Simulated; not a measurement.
Species: Sg IV. Configuration: [Rn] 5f14 6d1 7p2 (not the ground configuration).

Calculated with a radial shooting solver on a logarithmic mesh with Libxc functionals: scalar-relativistic Kohn-Sham, exchange-only LDA, spin-polarised, spherical densities, point nucleus; open shells are filled with parallel spins first (spin-orbit coupling, left out, can overturn this in heavy ions).

Energy parts (eV):
part                   energy
total             -1102080.55
kinetic            1411011.52
electron-nucleus  -2892754.66
Hartree             395538.36
exchange            -15875.77

Orbitals (lengths in bohr, moments of r in powers of bohr; <r^-3> diverges for s and p1/2; r(max) is where P^2 peaks):
| orbital | occ. | eigenvalue (eV) | <r^4> | r(max) | <r^-3> | <r^2> |
|---|---|---|---|---|---|---|
| 1s up | 1 | -166445.6 | 8.676e-08 | 0.006031 | - | 0.0001688 |
| 1s down | 1 | -166445.6 | 8.676e-08 | 0.006031 | - | 0.0001688 |
| 2s up | 1 | -33021.76 | 0.00001098 | 0.03798 | - | 0.002476 |
| 2s down | 1 | -33021.72 | 0.00001098 | 0.03798 | - | 0.002476 |
| 2p up | 3 | -25626.58 | 0.00001218 | 0.03434 | 89350 | 0.002456 |
| 2p down | 3 | -25626.53 | 0.00001218 | 0.03434 | 89350 | 0.002456 |
| 3s up | 1 | -8726.327 | 0.0003890 | 0.1091 | - | 0.01601 |
| 3s down | 1 | -8726.305 | 0.0003890 | 0.1091 | - | 0.01601 |
| 3p up | 3 | -6739.180 | 0.0005387 | 0.1162 | 22960 | 0.01855 |
| 3p down | 3 | -6739.158 | 0.0005387 | 0.1162 | 22960 | 0.01855 |
| 3d up | 5 | -5412.748 | 0.0004274 | 0.09577 | 2177 | 0.01570 |
| 3d down | 5 | -5412.718 | 0.0004274 | 0.09577 | 2177 | 0.01570 |
| 4s up | 1 | -2431.359 | 0.007386 | 0.2419 | - | 0.07200 |
| 4s down | 1 | -2431.318 | 0.007386 | 0.2419 | - | 0.07200 |
| 4p up | 3 | -1788.065 | 0.01142 | 0.2669 | 6493 | 0.08887 |
| 4p down | 3 | -1788.024 | 0.01142 | 0.2669 | 6493 | 0.08887 |
| 4d up | 5 | -1282.973 | 0.01391 | 0.2694 | 575.7 | 0.09582 |
| 4d down | 5 | -1282.927 | 0.01391 | 0.2694 | 575.7 | 0.09582 |
| 4f up | 7 | -792.1027 | 0.01325 | 0.2282 | 134.4 | 0.08827 |
| 4f down | 7 | -792.0607 | 0.01325 | 0.2282 | 134.4 | 0.08827 |
| 5s up | 1 | -616.6105 | 0.1125 | 0.4860 | - | 0.2844 |
| 5s down | 1 | -616.5282 | 0.1125 | 0.4860 | - | 0.2844 |
| 5p up | 3 | -406.0264 | 0.2009 | 0.5515 | 1776 | 0.3768 |
| 5p down | 3 | -405.9462 | 0.2008 | 0.5515 | 1776 | 0.3767 |
| 5d up | 5 | -227.4162 | 0.3670 | 0.6105 | 135.0 | 0.4970 |
| 5d down | 5 | -227.3135 | 0.3662 | 0.6105 | 135.1 | 0.4966 |
| 5f up | 7 | -64.1371 | 1.386 | 0.7041 | 19.84 | 0.8731 |
| 5f down | 7 | -63.8653 | 1.338 | 0.7036 | 19.96 | 0.8634 |
| 6s up | 1 | -126.0551 | 2.340 | 0.9945 | - | 1.286 |
| 6s down | 1 | -125.5732 | 2.308 | 0.9936 | - | 1.278 |
| 6p up | 3 | -74.4368 | 6.001 | 1.213 | 305.9 | 2.029 |
| 6p down | 3 | -73.5198 | 5.737 | 1.209 | 311.7 | 1.993 |
| 6d up | 1 | -34.4820 | 26.44 | 1.625 | 13.48 | 4.126 |
| 6d down | 0 | -32.4279 | 22.73 | 1.595 | 14.74 | 3.843 |
| 7p up | 2 | -23.4054 | 163.2 | 2.915 | 53.78 | 10.85 |
| 7p down | 0 | -19.5366 | 179.5 | 2.867 | 54.15 | 11.16 |

The highest occupied level is 7p up at -23.405 eV. The configuration is held as typed, so some empty levels lie below it. The density falls to 0.001 e/bohr^3 at r = 4.53 bohr. Summed over all electrons, <r^2> = 63.59 bohr^2, which gives a Langevin (diamagnetic) susceptibility term of -50.4 x 10^-6 cm^3/mol. Spin moment in Bohr magnetons: 3.

The run behind this took 0.38 s of wall time on one thread (processor not recorded).
